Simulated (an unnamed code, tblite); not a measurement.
Two members of one family (Same ligands, another metal), computed with the unnamed code in the gas phase; def2 core potentials for Mo, W, no spin–orbit coupling. The two geometries come from different levels. Singlets are spin-restricted. Sets without diffuse functions give affinities that are too small. A dash marks a value that wasn't run or was left out as unsound. The structures are stationary points that may keep the symmetry of their start. Remarks come from the PBE and PBE0 runs and from stability tests at other levels; not every state was tested. A HOMO above zero means that the electron is unbound at that level and held by the basis, or that self-interaction error raises the level; the energy of removing that electron tells which.

First: MoCp(NO)2(CN) (singlet, charge 0, PBE-D4/def2-SVP geometry).

```tsv
atom	x (Å)	y (Å)	z (Å)
Mo1	-0.604	0.396	-0.278
C2	0.784	-0.270	1.544
C3	1.658	0.084	0.471
C4	1.424	-0.811	-0.618
C5	0.398	-1.735	-0.215
C6	0.002	-1.401	1.119
H7	0.723	0.232	2.516
H8	2.362	0.925	0.469
H9	1.939	-0.795	-1.586
H10	-0.001	-2.558	-0.820
H11	-0.753	-1.923	1.718
N12	-2.157	0.856	0.585
O13	-3.133	1.040	1.211
N14	-1.421	0.225	-1.912
O15	-1.906	-0.011	-2.956
C16	0.106	2.336	-0.558
N17	0.579	3.409	-0.690
```

| level | HOMO (eV) | LUMO (eV) | gap (eV) | vertical IE (eV) | vertical EA (eV) |
| --- | --- | --- | --- | --- | --- |
| PBE-D4/def2-SVP | -5.84 | -4.26 | 1.58 | – | – |
| PBE-D4/def2-TZVP | -5.94 | -4.34 | 1.61 | 8.42 | 1.76 |
| r2SCAN-D4/def2-TZVP | -6.14 | -4.32 | 1.82 | 8.49 | 1.92 |
| PBE0-D4/def2-SVP | -7.01 | -3.53 | 3.48 | – | – |
| PBE0-D4/def2-TZVP | -7.05 | -3.54 | 3.50 | 8.62 | 2.13 |

Metal–donor distances: 6 × C 2.08 to 2.40 Å, 2 × N 1.84 Å. The relaxed triplet lies at 1.16 eV (CAM-B3LYP-D4/def2-TZVP) to 1.53 eV (RPA@PBE/def2-TZVP) from the singlet. Remarks: restricted SCF unstable in HF, spin-contaminated (⟨S²⟩ up to 2.15) (triplet), HOMO above zero (-1 doublet), spin-contaminated (⟨S²⟩ up to 0.88) (-1 doublet).

Second: WCp(NO)2(CN) (singlet, charge 0, r2SCAN-D4/def2-SVP geometry).

```xyz
17

W    -0.342    0.331    0.631
C     0.986    0.485   -1.367
C    -0.153   -0.302   -1.703
C    -0.125   -1.493   -0.929
C     1.041   -1.448   -0.097
C     1.728   -0.227   -0.369
H     1.243    1.455   -1.794
H    -0.936   -0.016   -2.407
H    -0.863   -2.296   -0.961
H     1.358   -2.220    0.606
H     2.662    0.100    0.090
N     0.280    1.716    1.670
O     0.814    2.558    2.285
N    -1.116   -0.519    2.070
O    -1.516   -1.180    2.949
C    -2.063    1.280   -0.086
N    -2.998    1.779   -0.588
```

Q: What does the change do? Estimate second minus first.

A: 
| level | Δ HOMO (eV) | Δ LUMO (eV) | Δ gap (eV) | Δ vertical IE (eV) | Δ vertical EA (eV) |
| --- | --- | --- | --- | --- | --- |
| PBE-D4/def2-SVP | 0.07 | 0.09 | 0.01 | – | – |
| PBE-D4/def2-TZVP | 0.11 | 0.12 | 0.00 | -0.10 | -0.13 |
| r2SCAN-D4/def2-TZVP | 0.11 | 0.12 | 0.01 | -0.10 | -0.14 |
| PBE0-D4/def2-SVP | 0.09 | 0.11 | 0.02 | – | – |
| PBE0-D4/def2-TZVP | 0.13 | 0.14 | 0.00 | -0.13 | -0.17 |

Metal–donor distances: 6 × C 2.09 to 2.43 Å, 2 × N 1.84 Å. The relaxed triplet lies at 1.05 eV (r2SCANh-D4/def2-TZVP) to 1.36 eV (LDA (SPW92)/def2-TZVP) from the singlet. Remarks: restricted SCF unstable in HF, spin-contaminated (⟨S²⟩ up to 2.15) (triplet), HOMO above zero (-1 doublet), spin-contaminated (⟨S²⟩ up to 0.84) (-1 doublet).

Timing: 70 timed runs behind this (inputs of 17 atoms), on 1 to 2 threads of AMD EPYC 7R13, plus one NVIDIA H100 GPU for 50 of the runs. For example: PBE-D4/def2-TZVP single point in the unnamed code (8 runs), 2.8 to 7 s each on one NVIDIA H100 GPU, with 2 threads; PBE0-D4/def2-TZVP single point in the unnamed code (8 runs), 3 to 11 s each on one NVIDIA H100 GPU, with 2 threads; r2SCAN-D4/def2-TZVP single point in the unnamed code (8 runs), 2.8 to 12 s each on one NVIDIA H100 GPU, with 2 threads; PBE-D4/def2-SVP single point in the unnamed code (2 runs), 6 to 7 s each on 2 threads; PBE0-D4/def2-SVP single point in the unnamed code (2 runs), 9 to 12 s each on 2 threads; PBE-D4/def2-SVP relaxation in the unnamed code, 18 s on one NVIDIA H100 GPU, with 2 threads. The times give a sense of scale, and aren't a controlled comparison. The hosts and some GPUs were shared, and the unnamed code was a development build.
